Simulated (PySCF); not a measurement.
Ga(H)2(Cl)(NH3) (ClGaH5N), SMILES N.[GaH2][Cl] (of its parts, which are bonded in the computed structure), neutral, multiplicity 1. Atoms are numbered in the order given.

```xyz
8

Ga     0.5871    -0.3784     0.0000
H      1.1777    -0.7787     1.3977
H      1.1777    -0.7787    -1.3977
Cl    -0.3888     1.6149     0.0000
N     -1.2934    -1.3798     0.0000
H     -1.4652    -1.9506    -0.8273
H     -1.4652    -1.9506     0.8273
H     -1.9617    -0.6053     0.0000
```

The structure is a stationary point at PBE0-D3(BJ)/def2-SVP.

Calculation: C-PCM-M06-2X/def2-SVP (PySCF 2.14.0).

The values are the electrostatic part of the solvation free energy, E(continuum) − E(gas) at the gas-phase geometry, in a cavity of scaled van der Waals radii (PySCF's table); cavitation and dispersion terms are not included. A continuum can't describe solvent molecules that bind to the metal. In vacuum the orbital gap is 9.49 eV. The dipole moment in vacuum is 5.90 D.

Estimate the values in water (ε = 78.36), acetonitrile (ε = 35.69), N,N-dimethylformamide (ε = 37.22). (Estimate from the structure and the level; the computed values follow.)


```json
[
 {"solvent": "water", "ε": "78.36", "ΔG(elec) (kcal/mol)": "-13.2", "dipole (D)": "7.11", "gap (eV)": "10.36"},
 {"solvent": "acetonitrile", "ε": "35.69", "ΔG(elec) (kcal/mol)": "-12.9", "dipole (D)": "7.09", "gap (eV)": "10.35"},
 {"solvent": "N,N-dimethylformamide", "ε": "37.22", "ΔG(elec) (kcal/mol)": "-12.9", "dipole (D)": "7.09", "gap (eV)": "10.35"}
]
```
